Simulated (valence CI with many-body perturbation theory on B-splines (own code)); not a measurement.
**Th VIII: E2, M1 decay**

Level of theory: valence CI with perturbative core correlation (CI+MBPT): five valence electrons over a frozen Dirac-Fock core [Xe] 4f14 5d10, a basis of 9 s, 9 p, 8 d, 6 f, 3 g, 1 h functions for each j, with the one-electron correlation potential Σ1 (screened to all orders), the two-electron term Σ2, the three-electron term Σ3, Breit, model QED; selected single and double excitations, second order for the rest, scaled by the run's own slope (own B-spline code, finite nucleus).

No measured levels were compared; by estimate levels hold to about 250 cm⁻¹ or 0.2 % of their energy and the worst to 1 %, as in measured heavy ions of charge 2 to 7; those with d or f electrons hold less well. Core correlation moves these levels by up to 13000 cm⁻¹, and in measured spectra 5 to 20 % of such shifts remained as error; rates that hang on mixing are uncertain with them. Among the levels kept, up to 530 cm⁻¹ of a level comes from second order outside the variational space, and about a tenth of that is noise between levels of different J, which matters for small intervals.

Lines 51 to 100 of 120 in falling wavelength, among levels below 294660 cm⁻¹, chosen from the decays that carry over 1 % of a level's rate. Wavelengths and rates use the calculated energies, so an error of 400 cm⁻¹ moves a line at 124.9 nm by 0.5 % and its rate by three times that or more. Electric multipoles are in the length gauge, E1 and E2 with the static RPA response of the core. S is in atomic units (e²a₀⁴ for E2 and M2, e²a₀⁶ for E3), for M1 in squared Bohr magnetons. Weak lines are less certain than strong ones. Lines between different terms over intervals too small for the method are left out, as are lines whose strength nearly cancels.

Levels are named by their leading jj configuration (3d3/2^4 stands for four electrons in 3d with j = 3/2), which in mixed levels can hold well under half, so a name can repeat and another be missing. Letters in brackets count levels of one name in rising energy.

```tsv
λ vac (nm)	Upper	Lower	Type	A (s⁻¹)	S (a.u.)
124.9	(5f5/2 6s^2 6p3/2^2) J=3/2	(5f5/2 6s^2 6p1/2 6p3/2) J=3/2 [a]	M1	2.42e+03	7.01e-01
124.2	(5f7/2 6s^2 6p1/2 6p3/2) J=7/2 [b]	(5f5/2 6s^2 6p1/2^2) J=5/2	M1	1.96e+02	1.11e-01
124.2	(5f7/2 6s^2 6p1/2 6p3/2) J=7/2 [b]	(5f5/2 6s^2 6p1/2^2) J=5/2	E2	1.16e+02	2.45e+00
122.2	(5f7/2 6s^2 6p3/2^2) J=11/2	(5f7/2 6s^2 6p1/2 6p3/2) J=9/2 [a]	M1	2.72e+03	2.20e+00
121.7	(6s^2 6p3/2^3) J=3/2	(6s^2 6p1/2 6p3/2^2) J=5/2	M1	2.45e+03	6.54e-01
121.7	(6s^2 6p3/2^3) J=3/2	(6s^2 6p1/2 6p3/2^2) J=5/2	E2	1.28e+03	1.22e+01
121.3	(5f5/2 6s^2 6p3/2^2) J=5/2 [a]	(5f5/2 6s^2 6p1/2 6p3/2) J=5/2 [a]	M1	4.01e+03	1.59e+00
120.4	(5f5/2 6s^2 6p1/2 6p3/2) J=3/2 [b]	(5f5/2 6s^2 6p1/2^2) J=5/2	E2	4.62e+02	4.17e+00
119.6	(5f5/2 6s^2 6p3/2^2) J=7/2	(5f5/2 6s^2 6p1/2 6p3/2) J=5/2 [a]	M1	2.47e+03	1.25e+00
119.5	(5f7/2 6s^2 6p1/2 6p3/2) J=3/2	(5f7/2 6s^2 6p1/2^2) J=7/2	E2	3.79e+02	3.30e+00
119.3	(5f5/2 6s^2 6p3/2^2) J=5/2 [a]	(5f5/2 6s^2 6p1/2 6p3/2) J=7/2 [a]	M1	1.11e+03	4.20e-01
119.3	(5f5/2 6s^2 6p3/2^2) J=5/2 [a]	(5f5/2 6s^2 6p1/2 6p3/2) J=7/2 [a]	E2	7.61e+02	9.84e+00
118.9	(5f7/2 6s^2 6p1/2 6p3/2) J=5/2 [b]	(5f7/2 6s^2 6p1/2^2) J=7/2	M1	2.23e+03	8.34e-01
118.9	(5f7/2 6s^2 6p1/2 6p3/2) J=5/2 [b]	(5f7/2 6s^2 6p1/2^2) J=7/2	E2	3.32e+02	4.23e+00
118.1	(5f5/2 6s^2 6p1/2 6p3/2) J=1/2	(5f5/2 6s^2 6p1/2^2) J=5/2	E2	5.14e+02	2.11e+00
118.0	(5f5/2 6s^2 6p3/2^2) J=3/2	(5f5/2 6s^2 6p1/2 6p3/2) J=5/2 [a]	M1	8.50e+02	2.07e-01
116.1	(5f5/2 6s^2 6p1/2 6p3/2) J=7/2 [b]	(5f5/2 6s^2 6p1/2^2) J=5/2	M1	1.90e+03	8.80e-01
115.4	(5f7/2 6s^2 6p1/2 6p3/2) J=9/2 [c]	(5f5/2 6s^2 6p1/2^2) J=5/2	E2	2.04e+02	3.73e+00
111.6	(6s^2 6p1/2 6p3/2^2) J=1/2	(6s^2 6p1/2^2 6p3/2) J=3/2	M1	5.37e+03	5.54e-01
111.6	(6s^2 6p1/2 6p3/2^2) J=1/2	(6s^2 6p1/2^2 6p3/2) J=3/2	E2	6.84e+02	2.12e+00
110.5	(6s^2 6p3/2^3) J=3/2	(6s^2 6p1/2 6p3/2^2) J=3/2	M1	1.06e+04	2.11e+00
110.5	(6s^2 6p3/2^3) J=3/2	(6s^2 6p1/2 6p3/2^2) J=3/2	E2	3.27e+02	1.92e+00
104.7	(5f5/2 6s^2 6p1/2 6p3/2) J=3/2 [a]	(6s^2 6p1/2 6p3/2^2) J=1/2	E2	9.31e+01	4.18e-01
96.99	(5f5/2 6s^2 6p1/2 6p3/2) J=7/2 [a]	(6s^2 6p1/2 6p3/2^2) J=5/2	M1	2.92e+01	7.91e-03
95.70	(5f5/2 6s^2 6p1/2 6p3/2) J=5/2 [a]	(6s^2 6p1/2 6p3/2^2) J=5/2	E2	1.70e+02	7.30e-01
90.46	(5f7/2 6s^2 6p1/2 6p3/2) J=9/2 [a]	(6s^2 6p1/2 6p3/2^2) J=5/2	E2	2.48e+02	1.34e+00
87.20	(5f7/2 6s^2 6p1/2 6p3/2) J=5/2 [a]	(6s^2 6p1/2 6p3/2^2) J=5/2	E2	9.49e+01	2.56e-01
86.88	(5f5/2 6s^2 6p1/2^2) J=5/2	(6s^2 6p1/2^2 6p3/2) J=3/2	E2	1.20e+03	3.17e+00
86.88	(5f5/2 6s^2 6p1/2^2) J=5/2	(6s^2 6p1/2^2 6p3/2) J=3/2	M1	4.37e+01	6.38e-03
85.09	(5f7/2 6s^2 6p1/2 6p3/2) J=3/2	(6s^2 6p1/2 6p3/2^2) J=1/2	E2	3.61e+03	5.75e+00
85.07	(5f5/2 6s^2 6p1/2 6p3/2) J=3/2 [a]	(6s^2 6p1/2 6p3/2^2) J=3/2	E2	6.44e+02	1.03e+00
85.07	(5f5/2 6s^2 6p1/2 6p3/2) J=3/2 [a]	(6s^2 6p1/2 6p3/2^2) J=3/2	M1	8.86e+01	8.08e-03
84.91	(5f5/2 6s^2 6p1/2 6p3/2) J=5/2 [b]	(6s^2 6p1/2 6p3/2^2) J=5/2	E2	1.04e+03	2.45e+00
84.79	(5f7/2 6s^2 6p1/2 6p3/2) J=5/2 [b]	(6s^2 6p1/2 6p3/2^2) J=1/2	E2	2.59e+03	6.09e+00
83.81	(5f7/2 6s^2 6p1/2 6p3/2) J=7/2 [a]	(6s^2 6p1/2 6p3/2^2) J=3/2	E2	1.75e+03	5.17e+00
83.53	(5f7/2 6s^2 6p1/2 6p3/2) J=7/2 [b]	(6s^2 6p1/2 6p3/2^2) J=5/2	E2	2.16e+03	6.27e+00
81.79	(5f5/2 6s^2 6p1/2 6p3/2) J=3/2 [b]	(6s^2 6p1/2 6p3/2^2) J=5/2	E2	1.25e+03	1.63e+00
81.29	(5f7/2 6s^2 6p1/2 6p3/2) J=5/2 [a]	(6s^2 6p1/2 6p3/2^2) J=3/2	E2	2.99e+03	5.69e+00
81.01	(5f7/2 6s^2 6p1/2^2) J=7/2	(6s^2 6p1/2^2 6p3/2) J=3/2	E2	3.13e+03	7.79e+00
80.73	(5f5/2 6s^2 6p1/2 6p3/2) J=1/2	(6s^2 6p1/2 6p3/2^2) J=5/2	E2	4.26e+02	2.61e-01
79.78	(5f5/2 6s^2 6p1/2 6p3/2) J=7/2 [b]	(6s^2 6p1/2 6p3/2^2) J=5/2	E2	9.87e+02	2.28e+00
79.46	(5f7/2 6s^2 6p1/2 6p3/2) J=9/2 [c]	(6s^2 6p1/2 6p3/2^2) J=5/2	E2	4.24e+03	1.20e+01
78.09	(5f7/2 6s^2 6p1/2 6p3/2) J=7/2 [b]	(6s^2 6p1/2 6p3/2^2) J=3/2	E2	1.05e+02	2.17e-01
76.57	(5f5/2 6s^2 6p1/2 6p3/2) J=3/2 [b]	(6s^2 6p1/2 6p3/2^2) J=3/2	E2	7.23e+02	6.79e-01
76.57	(5f5/2 6s^2 6p1/2 6p3/2) J=3/2 [b]	(6s^2 6p1/2 6p3/2^2) J=3/2	M1	5.09e+02	3.39e-02
75.98	(5f7/2 6s^2 6p1/2 6p3/2) J=5/2 [b]	(6s^2 6p1/2 6p3/2^2) J=5/2	E2	8.99e+02	1.22e+00
75.63	(5f5/2 6s^2 6p1/2 6p3/2) J=1/2	(6s^2 6p1/2 6p3/2^2) J=3/2	E2	5.32e+02	2.35e-01
74.80	(5f5/2 6s^2 6p1/2 6p3/2) J=7/2 [b]	(6s^2 6p1/2 6p3/2^2) J=3/2	E2	4.69e+03	7.85e+00
71.66	(5f7/2 6s^2 6p1/2 6p3/2) J=3/2	(6s^2 6p1/2 6p3/2^2) J=3/2	E2	4.79e+02	3.23e-01
70.28	(5f7/2 6s^2 6p3/2^2) J=9/2	(5f7/2 6s^2 6p1/2^2) J=7/2	E2	1.32e+02	2.02e-01
```

Cost: the calculation behind this took 13 min of wall time on one thread of Intel Xeon at 2.3 GHz. The host was shared, so the time is rough.
